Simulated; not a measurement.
Species: Li III. Configuration: 1s1.

Method: non-relativistic Kohn-Sham, r2SCAN, spin-polarised, spherical densities, point nucleus; open shells are filled with parallel spins first; meta-GGA in the generalised Kohn-Sham scheme; computed with a radial shooting solver on a logarithmic mesh with Libxc functionals.

Energy parts (eV):
part                    energy
total                 -122.456
kinetic                122.456
electron-nucleus      -244.902
Hartree                 25.456
exchange-correlation   -25.465

Orbitals (lengths in bohr, moments of r in powers of bohr; r(max) is where P^2 peaks):
[
 {"orbital": "1s up", "occ.": "1", "eigenvalue (eV)": "-105.6132", "r(max)": "0.3319", "<1/r>": "3.000"}
]

The highest occupied level is 1s up at -105.61 eV. The density falls to 0.001 e/bohr^3 at r = 1.52 bohr. The spin density at the nucleus is 8.661 e/bohr^3 (1s 8.661), a Fermi contact field of 454 T. Spin moment in Bohr magnetons: 1. For comparison, the ionisation energy in NIST's Atomic Spectra Database is 122.45 eV (theoretical). In exact Kohn-Sham theory the highest level is minus the ionisation energy, but local and semilocal functionals leave it too shallow, through self-interaction and a potential that decays too fast; potentials with the right tail come closer. Summed over all electrons, <r^2> = 0.3368 bohr^2, which gives a Langevin (diamagnetic) susceptibility term of -0.267 x 10^-6 cm^3/mol. Virial ratio -V/T = 2.00000.

The run behind this took 0.02 s of wall time on one thread (processor not recorded).
